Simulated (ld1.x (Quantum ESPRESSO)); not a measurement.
## Pseudopotential generation for Am: TM, LDA (PZ), scalar-relativistic.

| Property | Result |
| --- | --- |
| Element | Am |
| Generator | ld1.x (Quantum ESPRESSO) 7.5 |
| Type | norm-conserving Troullier–Martins (Kleinman–Bylander form) |
| Functional | LDA (PZ) |
| Relativity | scalar-relativistic |
| Frozen core | [Xe] 4f14 5d10 6s2 |
| Valence charge | 15 |
| Reference configuration | 5f7 6p6 6d0 7s0.5 7p0 (charge +1.5) |
| Partial waves | 7s (bound): rc 3.25 bohr; 6p (bound): rc 2.70 bohr; 6d (bound, empty): rc 2.55 bohr; 5f (bound): rc 1.25 bohr |
| Local potential | all-electron potential smoothed inside 1.20 bohr (lloc = -1) |
| Core correction | Bessel-smoothed model core inside 0.95 bohr |

All-electron outer shells of the reference configuration (LDA (PZ), scalar-relativistic, ld1.x):

| shell | level (eV) | outermost node (bohr) | outermost maximum (bohr) |
| --- | --- | --- | --- |
| 5d | -121.06 | 0.41 | 0.75 |
| 6s | -61.06 | 0.73 | 1.26 |
| 6p | -32.99 | 0.83 | 1.52 |
| 5f | -12.57 | 0.41 | 0.96 |
| 7s | -12.15 | 1.65 | 3.15 |
| 6d | -10.14 | 1.00 | 2.30 |
| 7p | -7.51 | 2.09 | 4.19 |

(1) Estimate the cutoffs (Ry, on a coarse ladder) from which the occupation-weighted sum of valence levels, in a spherical-Bessel basis at the reference potential, stays within 10 and 1 mRy of its value at 400 Ry.

(2) What does a ghost test show?

(3) Which valence shell sets the plane-wave cutoff?

Results:

(1) 140 Ry and 160 Ry.

(2) Ghost states, extra bound levels that the all-electron valence spectrum of the same l lacks: s at -431.2 eV, p at -109.1 eV, s at -107.6 eV, d at -11.3 eV. A true bound ghost makes a file unfit for plane-wave use.

(3) 5f: its level needs 160 Ry to come within 1 mRy, against 12 Ry for 6p.

Its largest configuration-test error is -148 meV (5f7 6p5 6d0 7s2 7p0). 3 of 9 tests not solved or not reliable. Not counted: 5f6 6p6 6d1 7s1 7p0 (solver errors, printed error -3.8 eV); 5f7 6p6 6d0.5 7s1.5 7p0 (solver errors, printed error -671 meV); 5f7 6p6 6d0 7s2 7p0 (spin-polarised) (solver errors, printed error -1669 eV).

The run behind this took 3.6 s of wall time on one thread (processor not recorded).
